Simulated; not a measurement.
Ionisation ladder of rutherfordium, from Rf to Rf12+. Each ion is in the ground configuration listed by NIST, and IE = E(next ion) - E(this ion). Calculated with a radial shooting solver on a logarithmic mesh with Libxc functionals: Dirac Kohn-Sham, PBE, spin-unpolarised, spherical densities, point nucleus; open shells are shared between the two j in proportion to 2j + 1.

| species | configuration | E (hartree) | IE, Delta-SCF (eV) | -e(HOMO) (eV) | HOMO | <r> HOMO (bohr) | IE, NIST (eV) | kind | error (eV) |
|---|---|---|---|---|---|---|---|---|---|
| Rf | [Rn] 5f14 6d2 7s2 | -38778.9484 | 5.618 | 1.836 | 6d5/2 | 3.00 | 6.02 | theory | -0.402 |
| Rf+ | [Rn] 5f14 6d1 7s2 | -38778.7420 | 13.683 | 8.945 | 6d5/2 | 2.53 | 14.35 | theory | -0.667 |
| Rf2+ | [Rn] 5f14 7s2 | -38778.2391 | 24.128 | 20.326 | 7s1/2 | 2.83 | 23.84 | theory | +0.288 |
| Rf3+ | [Rn] 5f14 7s1 | -38777.3525 | 32.035 | 28.004 | 7s1/2 | 2.71 | 31.87 | theory | +0.165 |
| Rf4+ | [Rn] 5f14 | -38776.1752 | 65.105 | 54.390 | 5f7/2 | 0.946 | 64 | theory | +1.105 |
| Rf5+ | [Rn] 5f13 | -38773.7826 | 84.738 | 73.383 | 5f7/2 | 0.920 | 77 | theory | +7.738 |
| Rf6+ | [Rn] 5f12 | -38770.6686 | 105.45 | 93.519 | 5f7/2 | 0.897 | 102 | theory | +3.5 |
| Rf7+ | [Rn] 5f11 | -38766.7932 | 127.16 | 114.68 | 5f7/2 | 0.876 | 119 | theory | +8.2 |
| Rf8+ | [Rn] 5f10 | -38762.1203 | 149.76 | 134.49 | 6p3/2 | 1.34 | 146 | theory | +3.7 |
| Rf9+ | [Rn] 5f9 | -38756.6165 | 173.22 | 153.10 | 6p3/2 | 1.31 | 169 | theory | +4.2 |
| Rf10+ | [Rn] 5f8 | -38750.2508 | 197.48 | 172.30 | 6p3/2 | 1.28 | 193 | theory | +4.5 |
| Rf11+ | [Rn] 5f7 | -38742.9936 | 222.49 | 192.05 | 6p3/2 | 1.25 | 225 | theory | -2.5 |
| Rf12+ | [Rn] 5f6 | -38734.8173 | 248.22 | 212.34 | 6p3/2 | 1.23 | 244 | theory | +4.2 |

Reference values: NIST Atomic Spectra Database (exp. = measured, semi-emp. = semi-empirical, theory = theoretical value adopted there). The ionisation energy per charge of the ion left behind rises most, in proportion, at Rf4+ ([Rn] 5f14), from 8.009 to 13.021 eV. Spin polarisation and multiplet splitting are left out, so open shells lie too high by an amount that depends on their filling. Sharing an open shell by 2j + 1 raises it above the true ground level by a part of the spin-orbit splitting, which enters the differences from NIST.

Beside tabulated values, note that spin-unpolarised runs miss the spin-polarisation part of the exchange energy of open shells.

Run times: 14 timed runs behind this needed 0.16 to 3.6 s of wall time each (median 0.18 s), on one thread (processor not recorded).
